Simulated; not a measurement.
Geometry optimisation of CH₆AsBOSi, SMILES `BC1O[AsH][SiH2]1`.

```yaml
crystal:
  periodic: [false, false, false]
  atoms:
    - {symbol: B, position_ang: [-1.335997, 0.633736, 0.021415]}
    - {symbol: C, position_ang: [-0.754006, -0.756570, 0.091904]}
    - {symbol: O, position_ang: [-0.183473, -1.352466, 1.245983]}
    - {symbol: As, position_ang: [1.658091, -1.059352, 1.192467]}
    - {symbol: Si, position_ang: [0.877890, 0.116571, -0.774512]}
    - {symbol: H, position_ang: [-1.867201, 0.954481, -1.030369]}
    - {symbol: H, position_ang: [-1.174589, 1.445513, 0.913779]}
    - {symbol: H, position_ang: [-1.058787, -1.519178, -0.661614]}
    - {symbol: H, position_ang: [1.654099, 0.307216, 1.943345]}
    - {symbol: H, position_ang: [1.179886, -0.435204, -2.138411]}
    - {symbol: H, position_ang: [1.069485, 1.608354, -0.783287]}
basis:
  gaussian: {orbitals: def2-TZVP}
hamiltonian: {xc: pbe0, dispersion: d4}
relax: {f_tol: 0.005, max_steps: 150}
```

```sh
$ dft run in.yaml --threads 4 --pin off --events-out ev --progress --plain --max-ram 10444MiB
```

It prints (some lines left out):

```
Functional definition: PBE0
mean field -72562.22950473 eV, -2666.6127498531 hartree, gradient 4.2e-5 eV, S^2 0.000000; 0 other end points of the search recorded, 0 dependent functions left out
relax step   1: F+E_penalty+E_count = -72562.49096170 eV  Δ(F+E_penalty+E_count) = +0.000e0 eV  max|allowed force component| = 7.505e-1 eV/Å  Δτ_max = 0.0000 Å  (30 SCF iters, accepted)
mean field -72562.27925974 eV, -2666.6145783159 hartree, gradient 1.4e-5 eV, S^2 0.000000; 0 other end points of the search recorded, 0 dependent functions left out
relax step   2: F+E_penalty+E_count = -72562.54208087 eV  Δ(F+E_penalty+E_count) = -5.112e-2 eV  max|allowed force component| = 3.610e-1 eV/Å  Δτ_max = 0.0363 Å  (34 SCF iters, accepted)
mean field -72562.28762435 eV, -2666.6148857099 hartree, gradient 1.3e-5 eV, S^2 0.000000; 0 other end points of the search recorded, 0 dependent functions left out
relax step   3: F+E_penalty+E_count = -72562.55061465 eV  Δ(F+E_penalty+E_count) = -8.534e-3 eV  max|allowed force component| = 1.059e-1 eV/Å  Δτ_max = 0.0277 Å  (34 SCF iters, accepted)
mean field -72562.28984537 eV, -2666.6149673308 hartree, gradient 1.2e-5 eV, S^2 0.000000; 0 other end points of the search recorded, 0 dependent functions left out
relax step   4: F+E_penalty+E_count = -72562.55266182 eV  Δ(F+E_penalty+E_count) = -2.047e-3 eV  max|allowed force component| = 9.100e-2 eV/Å  Δτ_max = 0.0119 Å  (34 SCF iters, accepted)
mean field -72562.29220696 eV, -2666.6150541175 hartree, gradient 1.2e-5 eV, S^2 0.000000; 0 other end points of the search recorded, 0 dependent functions left out
relax step   5: F+E_penalty+E_count = -72562.55456653 eV  Δ(F+E_penalty+E_count) = -1.905e-3 eV  max|allowed force component| = 6.977e-2 eV/Å  Δτ_max = 0.0250 Å  (34 SCF iters, accepted)
mean field -72562.29433724 eV, -2666.6151324040 hartree, gradient 1.6e-5 eV, S^2 0.000000; 0 other end points of the search recorded, 0 dependent functions left out
relax step   6: F+E_penalty+E_count = -72562.55597694 eV  Δ(F+E_penalty+E_count) = -1.410e-3 eV  max|allowed force component| = 7.170e-2 eV/Å  Δτ_max = 0.0468 Å  (33 SCF iters, accepted)
mean field -72562.29431316 eV, -2666.6151315191 hartree, gradient 1.1e-5 eV, S^2 0.000000; 0 other end points of the search recorded, 0 dependent functions left out
relax step   7: F+E_penalty+E_count = -72562.55597974 eV  Δ(F+E_penalty+E_count) = -2.805e-6 eV  max|allowed force component| = 6.124e-2 eV/Å  Δτ_max = 0.0130 Å  (34 SCF iters, accepted)
mean field -72562.29486611 eV, -2666.6151518396 hartree, gradient 1.0e-5 eV, S^2 0.000000; 0 other end points of the search recorded, 0 dependent functions left out
relax step   8: F+E_penalty+E_count = -72562.55636603 eV  Δ(F+E_penalty+E_count) = -3.863e-4 eV  max|allowed force component| = 1.199e-2 eV/Å  Δτ_max = 0.0081 Å  (34 SCF iters, accepted)
mean field -72562.29484590 eV, -2666.6151510969 hartree, gradient 1.0e-5 eV, S^2 0.000000; 0 other end points of the search recorded, 0 dependent functions left out
relax step   9: F+E_penalty+E_count = -72562.55639063 eV  Δ(F+E_penalty+E_count) = -2.460e-5 eV  max|allowed force component| = 5.764e-3 eV/Å  Δτ_max = 0.0028 Å  (35 SCF iters, accepted)
mean field -72562.29487346 eV, -2666.6151521095 hartree, gradient 1.0e-5 eV, S^2 0.000000; 0 other end points of the search recorded, 0 dependent functions left out
relax step  10: F+E_penalty+E_count = -72562.55639645 eV  Δ(F+E_penalty+E_count) = -5.820e-6 eV  max|allowed force component| = 4.156e-3 eV/Å  Δτ_max = 0.0015 Å  (35 SCF iters, accepted)
mean field -72562.29487346 eV, -2666.6151521095 hartree, gradient 1.0e-5 eV, S^2 0.000000; 1 other end points of the search recorded, 0 dependent functions left out
Total energy: -72562.55643150 eV, -2666.6247641903 hartree
Atom 0 at    -1.382777     0.643471     0.029699 Å, force     0.004156     0.001479    -0.001343 eV/Å
Atom 1 at    -0.710358    -0.700202     0.060743 Å, force    -0.000564     0.000412     0.001425 eV/Å
Atom 2 at    -0.165321    -1.281728     1.237009 Å, force     0.000551     0.000980    -0.000731 eV/Å
Atom 3 at     1.648426    -1.073336     1.180309 Å, force    -0.000540    -0.000267    -0.000692 eV/Å
Atom 4 at     0.915426     0.073685    -0.774636 Å, force    -0.001154    -0.000770     0.000647 eV/Å
Atom 5 at    -1.889503     0.964320    -1.010202 Å, force    -0.001497    -0.000894    -0.000008 eV/Å
Atom 6 at    -1.295309     1.419856     0.935349 Å, force    -0.001558    -0.000371     0.000547 eV/Å
Atom 7 at    -1.036182    -1.468531    -0.649361 Å, force     0.000289    -0.000574    -0.001125 eV/Å
Atom 8 at     1.700695     0.272911     1.921164 Å, force     0.000709     0.000208     0.001511 eV/Å
Atom 9 at     1.217835    -0.459390    -2.125963 Å, force    -0.000435    -0.000132    -0.000442 eV/Å
Atom 10 at     1.062465     1.552044    -0.783412 Å, force     0.000044    -0.000070     0.000210 eV/Å
Dipole moment:     0.360932     0.030182    -0.275369 e Å
```

It took 29 s on 4 threads of an INTEL XEON PLATINUM 8581C on a shared host, with 0.69 GiB of host memory at the peak.

Hardware for the timed run behind this: 4 threads of Intel Xeon Platinum 8581C. The machine was shared, and the program was a development build.
